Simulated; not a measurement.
All-electron atom: Br XXXIII in [He] 2s1.

Calculated with a radial shooting solver on a logarithmic mesh with Libxc functionals: scalar-relativistic Kohn-Sham, PBE, spin-polarised, spherical densities, point nucleus; open shells are filled with parallel spins first.

Energy parts (eV):
part                      energy
total                 -37154.198
kinetic                38375.564
electron-nucleus      -76514.153
Hartree                 1671.828
exchange-correlation    -687.437

Orbitals (lengths in bohr, moments of r in powers of bohr; r(max) is where P^2 peaks; r(90%) holds 90 % of the orbital's charge):
| orbital | occ. | eigenvalue (eV) | <r^2> | r(max) | <r> | r(90%) |
|---|---|---|---|---|---|---|
| 1s up | 1 | -15930.51 | 0.002423 | 0.02784 | 0.04246 | 0.0758 |
| 1s down | 1 | -15920.36 | 0.002422 | 0.02785 | 0.04246 | 0.0758 |
| 2s up | 1 | -3820.286 | 0.03535 | 0.1507 | 0.1739 | 0.265 |
| 2p up | 0 | -3709.725 | 0.02651 | 0.1184 | 0.1484 | 0.238 |
| 3s up | 0 | -1652.453 | 0.1795 | 0.3830 | 0.3974 | 0.573 |
| 3d up | 0 | -1601.615 | 0.1155 | 0.2721 | 0.3177 | 0.479 |

The highest occupied level is 2s up at -3820.3 eV. Summed over all electrons, <r^2> = 0.04020 bohr^2, which gives a Langevin (diamagnetic) susceptibility term of -0.0318 x 10^-6 cm^3/mol.

Cost: the calculation behind this took 0.1 s (wall time) on one thread (processor not recorded).
